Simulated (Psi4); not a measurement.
Input for Psi4:
```
memory 2 GB

molecule {
0 2
  C     0.08133729    1.12203680   -0.12550724
  S    -0.07291609   -0.56203814    0.13309778
  H     0.80181200   -0.95782336   -0.79481219
  H    -0.53276719    1.73924269    0.49787221
  H     0.40958879    1.47897019   -1.07958105
}

set basis cc-pv(t+d)z
set reference uks

energy('pbe0')
print_variables()
```

Q: What does this run give for the <S^2>, total energy, dipole moment, nuclear repulsion energy, number of basis functions?

A: 
- <S^2>: 0.756
- total energy: -437.8843 Eh
- dipole moment: 0.91 D
- nuclear repulsion energy: 51.0672 Eh
- number of basis functions: 111

These values belong to the state on which the SCF converged, which isn't shown to be the lowest.

Q: Roughly what does it cost on one core?

A: roughly 16 core-seconds.
